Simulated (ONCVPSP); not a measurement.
## Logarithmic derivatives: La (Z = 57), ONCV

* Element: La
* Generator: ONCVPSP 4.0.1
* Type: optimised norm-conserving Vanderbilt (ONCV)
* Functional: PBE
* Relativity: scalar-relativistic
* Frozen core: [Kr] 4d10
* Valence charge: 11
* Reference configuration: 5s2 5p6 5d1 6s2
* Partial waves: 5s+6s: rc 2.35 bohr, ncon 4, nbas 9, qcut 6.1 1/bohr, 2 projectors; 5p: rc 2.00 bohr, ncon 3, nbas 7, qcut 4.5 1/bohr, 2 projectors, debl 1.9 Ha; 5d: rc 2.45 bohr, ncon 3, nbas 6, qcut 4 1/bohr, 3 projectors, debl 0.4 Ha; f scattering state at 0.1 Ha: rc 2.30 bohr, ncon 3, nbas 6, qcut 5 1/bohr, 2 projectors, debl 1.6 Ha
* Local potential: polynomial inside 1.40 bohr (lpopt 5, dvloc0 0 Ha)
* Core correction: Teter function, fcfact 3.5, rcfact 1.6

In the f channel the program set the typed energies aside and used -0.160, 1.440 Ha.

The phase is arctan(r·R′/R) of the radial function R(r), unwrapped; energies in Ha, scanned from -3 to 5 Ha. A pole is an energy at which the radial function vanishes at the test radius. The pseudo phase is shifted by a multiple of π to meet the all-electron one at the reference energy, and phase errors are pseudo minus all-electron; the curves can meet again beyond the range given. Levels narrower than the energy grid can be missing from the lists of poles. Where the grid stepped over a known ghost or core level, its pole and its step of π were put in at the level’s energy.

```tsv
channel	radius (bohr)	reference energy (Ha)	poles, all-electron	poles, pseudo	unbroken range about the reference energy with phases within 0.05 rad	phase error 1 Ha above the reference energy (rad)
s	2.39	-0.14	-1.14, 3.61	-1.14, -0.54, 3.57	above -0.5	+0.000
p	2.03	-0.82	0.36	0.36, 4.32	below 2.7	-0.000
d	2.49	-0.11	0.83	0.83, 4.77	below 5.0	+0.000
f	2.33	-0.16	-0.05, 2.89	-0.05, 2.98	below 3.8	-0.003
```

Note: ghosts flagged at negative energy: s at -14.7 eV; GHOST(+) flagged for p at 120.0 eV. A true bound ghost makes a file unfit for plane-wave use.

Phases in the p channel:

| E (Ha) | all-electron | pseudo |
| --- | --- | --- |
| -2.98 | 1.202 | 1.201 |
| -2.76 | 1.162 | 1.161 |
| -2.54 | 1.110 | 1.109 |
| -2.32 | 1.037 | 1.035 |
| -2.10 | 0.927 | 0.926 |
| -1.88 | 0.751 | 0.750 |
| -1.66 | 0.446 | 0.444 |
| -1.44 | -0.052 | -0.053 |
| -1.22 | -0.602 | -0.602 |
| -1.00 | -0.975 | -0.975 |
| -0.78 | -1.190 | -1.190 |
| -0.56 | -1.322 | -1.322 |
| -0.34 | -1.410 | -1.410 |
| -0.12 | -1.473 | -1.473 |
| 0.10 | -1.523 | -1.523 |
| 0.32 | -1.563 | -1.563 |
| 0.54 | -1.599 | -1.599 |
| 0.76 | -1.632 | -1.632 |
| 0.98 | -1.663 | -1.663 |
| 1.20 | -1.696 | -1.696 |
| 1.42 | -1.730 | -1.730 |
| 1.64 | -1.769 | -1.770 |
| 1.86 | -1.815 | -1.817 |
| 2.08 | -1.874 | -1.877 |
| 2.30 | -1.953 | -1.961 |
| 2.52 | -2.067 | -2.090 |
| 2.74 | -2.249 | -2.312 |
| 2.96 | -2.561 | -2.738 |
| 3.18 | -3.062 | -3.414 |
| 3.40 | -3.605 | -3.965 |
| 3.62 | -3.972 | -4.263 |
| 3.84 | -4.183 | -4.437 |
| 4.06 | -4.311 | -4.564 |
| 4.28 | -4.396 | -4.688 |
| 4.50 | -4.455 | -4.872 |
| 4.72 | -4.500 | -5.425 |
| 4.94 | -4.534 | -6.928 |

Run time: the ONCVPSP run behind this took 6.8 s on one thread (processor not recorded).
